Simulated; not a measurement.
Task: The mean radii <r> (bohr) of the occupied orbitals of an atom or ion are listed with their occupations. Calculated with a radial shooting solver on a logarithmic mesh with Libxc functionals: non-relativistic Kohn-Sham, LDA (Slater exchange, Perdew-Wang correlation), spin-unpolarised, spherical densities, point nucleus.

| orbital | occ. | <r> |
|---|---|---|
| 1s | 2 | 0.01760 |
| 2s | 2 | 0.07386 |
| 2p | 6 | 0.06233 |
| 3s | 2 | 0.1850 |
| 3p | 6 | 0.1758 |
| 3d | 10 | 0.1528 |
| 4s | 2 | 0.4006 |
| 4p | 6 | 0.4017 |
| 4d | 10 | 0.4020 |
| 4f | 14 | 0.3994 |
| 5s | 2 | 0.8594 |
| 5p | 6 | 0.9088 |
| 5d | 10 | 1.063 |
| 6s | 2 | 2.101 |
| 6p | 6 | 2.528 |

Name the element and its charge.

Result: Z = 86, radon, charge 0: Rn in [Rn]. The 1s radius gives Z: for a bare nucleus <r> = 1.5/Z, 0.01744 bohr for Z = 86, and screening makes it slightly larger (0.01760 here). The occupations add up to 86, and the charge is Z minus that.

The calculation behind this took 0.11 s of wall time on one thread (processor not recorded).
